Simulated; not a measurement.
Excited configurations of the lawrencium ion Lr3+: one electron is placed in a higher orbital outside [Rn] 5f13. The ground configuration is [Rn] 5f14. All-electron calculation, non-relativistic Kohn-Sham, BLYP, spin-polarised, spherical densities, point nucleus; open shells are filled with parallel spins first (spin-orbit coupling, left out, can overturn this in heavy ions); relativity is left out, which matters for an element this heavy. Program: a radial shooting solver on a logarithmic mesh with Libxc functionals. Excitation = E - E(ground); binding = E(ion) - E, where the ion is the core of charge +4; n* = 4/sqrt(2 binding) in atomic units, and the quantum defect is n - n*.

| outer orbital | excitation (eV) | binding (eV) | n* | quantum defect | eigenvalue (eV) | <r> (bohr) |
|---|---|---|---|---|---|---|
| 6d | 23.680 | 32.238 | 2.599 | 3.401 | -27.089 | 2.119 |
| 6f | 41.373 | 14.544 | 3.869 | 2.131 | -12.058 | 4.095 |
| 7s | 28.645 | 27.273 | 2.825 | 4.175 | -23.994 | 3.168 |
| 7p | 33.376 | 22.542 | 3.108 | 3.892 | -19.731 | 3.585 |
| 7d | 40.248 | 15.670 | 3.727 | 3.273 | -13.729 | 4.701 |
| 7f | 46.304 | 9.613 | 4.759 | 2.241 | -8.315 | 7.229 |

The Delta-SCF ionisation energy is 55.917 eV (NIST Atomic Spectra Database: 43.6 eV, semi-empirical). Self-interaction in the functional shifts the binding energies and quantum defects, so they are the method's values and not measured ones. Relativity is left out here, which matters for elements this heavy. Open shells are spherical and high-spin; term and fine-structure splittings are not resolved.

Run times: 8 timed runs behind this needed 0.33 to 0.46 s of wall time each (median 0.38 s), on one thread (processor not recorded).
